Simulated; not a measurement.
Reactions of `C[SiH](Br)Br`.

Calculated with an electronic-structure code (gas phase, PBE0-D4/def2-TZVP geometries, no zero-point term in ΔE). CBS: MP2 limit from def2 TZ/QZ plus the TZ coupled-cluster correction, frozen cores. This one scheme is used for every species. DFT in def2-TZVPP. B3LYP here is the variant with VWN-RPA as its local correlation; programs differ in this. Triplets are unrestricted, without spin–orbit coupling. For Br, Se outer-core shells are correlated without core-valence functions, which leaves a few kJ/mol of doubt a bond. Scalar relativity is left out up to krypton. Each species was taken in one conformer, which may not be the lowest.

```csv
reaction,CCSD/CBS(def2) (eV),MP2/CBS(def2) (eV),B3LYP-D4 (eV),ωB97X-V (eV),CCSD(T)/CBS(def2) (eV)
`C[SiH](Br)Br` → `[CH2]` (triplet) + `Br[SiH2]Br`,4.98,5.28,5.02,5.20,5.11
`C[SiH](Br)Br` + `C[Se][SiH3]` → `C[SiH2][Se]C` + `Br[SiH2]Br`,0.11,0.12,0.12,0.12,0.12
`C[SiH](Br)Br` + HCl → `C[SiH](Cl)Br` + HBr,-0.02,0.00,-0.05,-0.05,-0.02
`C[SiH](Br)Br` + `[NH2][ZnH]` → `Br[SiH2]Br` + `[CH3][Zn][NH2]`,0.28,0.26,0.32,0.33,0.28
`C[SiH](Br)Br` → `CBr` + `[SiH]Br`,3.69,3.99,3.53,3.76,3.71
`C[SiH](Br)Br` → `BrC[SiH2]Br`,1.69,1.75,1.65,1.66,1.68
`C[SiH](Br)Br` + `CO[Si](C)(N)O` → `C[SiH](N)Br` + `CO[Si](C)(O)Br`,-0.11,-0.12,-0.14,-0.13,-0.11
```

Largest T1 diagnostic: 0.016, for `[NH2][ZnH]`.

Wall times of runs on species here (2 to 15 atoms): PBE0-D4/def2-TZVPP single point (16 runs), 0.2 to 7 s each on 2 to 4 threads, plus one NVIDIA H100 GPU for 2 of the runs; PBE0-D4/def2-TZVP vibrational analysis (13 runs), 1.5 s to 4.1 min each on 2 to 4 threads. They ran on various AMD EPYC, Arm Neoverse and Intel Xeon processors (where recorded). Some hosts and some GPUs were shared with other jobs. The program was a development build.
